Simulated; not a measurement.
Neutral einsteinium inside a hard spherical wall (all orbitals vanish at R), configuration held at [Rn] 5f11 7s2 and not refilled when levels cross. Method: scalar-relativistic Kohn-Sham, PBE, spin-polarised, spherical densities, finite nucleus; open shells are filled with parallel spins first (spin-orbit coupling, left out, can overturn this in heavy ions); Fermi nuclear charge, rms radius 5.85 fm (estimated from 0.836 A^(1/3) + 0.57 fm); computed with a radial shooting solver on a logarithmic mesh with Libxc functionals. Eigenvalues in eV for spin up, with the zero of energy where the potential of the charges vanishes at infinity; a dash marks a level that is unbound or too diffuse for the functional's potential to be trusted. A positive occupied level is held by the wall or, in an anion where self-interaction has pushed it up, behind a barrier. The pressure on the wall is -dE/dV.

\begin{tabular}{lrrrrrrrrr}
R (bohr) & E (hartree) & kinetic (hartree) & e(6s) & e(6p) & e(5f) & e(7s) & e(7p, empty) & e(6d, empty) & pressure (GPa) \\ \hline
free & -33794.5682 & 41066.608 & -58.644 & -25.057 & -5.331 & -4.063 & -0.870 & -0.736 & 0 \\
15 & -33794.5682 & 41066.609 & -58.643 & -25.055 & -5.329 & -4.062 & -0.844 & -0.730 & 0.000110 \\
8 & -33794.5553 & 41066.711 & -58.120 & -24.540 & -4.815 & -3.585 & 0.505 & -0.110 & 0.458 \\
7 & -33794.5342 & 41066.840 & -57.622 & -24.054 & -4.324 & -3.033 & 1.684 & 0.458 & 1.57 \\
6 & -33794.4777 & 41067.133 & -56.723 & -23.192 & -3.433 & -1.823 & 4.055 & 1.538 & 5.84 \\
5 & -33794.3154 & 41067.882 & -55.046 & -21.628 & -1.748 & 1.046 & 9.244 & 3.709 & 25.4 \\
3.5 & -33792.9667 & 41073.869 & -47.566 & -14.603 & 6.254 & 18.724 & 36.851 & 14.473 & 445 \\
2.5 & -33785.9031 & 41102.858 & -26.783 & 8.716 & 29.898 & 83.092 & 121.37 & 49.144 & 6340 \\
2 & -33769.4928 & 41163.608 & 6.967 & 51.703 & 64.627 & 194.90 & 255.27 & 109.55 & 34000 \\
\end{tabular}

Cost: 9 timed runs behind this needed 0.23 to 0.3 s of wall time each (median 0.28 s), on one thread (processor not recorded).
